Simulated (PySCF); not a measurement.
CH6O2Si3, SMILES C1(=O)O[SiH2][Si@H]1[SiH3].

Coordinates come from a B3LYP-D3(BJ)/def2-SVP optimisation. The structure was generated by enumeration; whether it is a known compound was not checked.

Two levels are set side by side: PBE/def2-TZVP (PySCF) and r2SCAN/def2-TZVP (PySCF). Same geometry, gas phase. Differences are taken from unrounded values.

```json
[
 {"quantity": "orbital gap (eV)", "r2SCAN": "4.45"},
 {"quantity": "highest occupied level (eV)", "r2SCAN": "-6.44"},
 {"quantity": "lowest empty level (eV)", "r2SCAN": "-1.99"},
 {"quantity": "dipole moment (D)", "r2SCAN": "3.90"},
 {"quantity": "mean polarisability (bohr³)", "r2SCAN": "103.5"}
]
```

**Question.** What does PBE give, and how far is it from r2SCAN? (Estimate from the structure and the level; the computed values follow.)

**Answer.** 
```
quantity                       PBE  PBE minus r2SCAN
---------------------------  -----  ----------------
orbital gap (eV)              4.05             -0.40
highest occupied level (eV)  -6.19              0.24
lowest empty level (eV)      -2.15             -0.16
dipole moment (D)             3.70             -0.20
mean polarisability (bohr³)  106.9               3.4
```

Rough cost on one machine, each run with all the roots and properties that it gave: r2SCAN against PBE about 3 times.
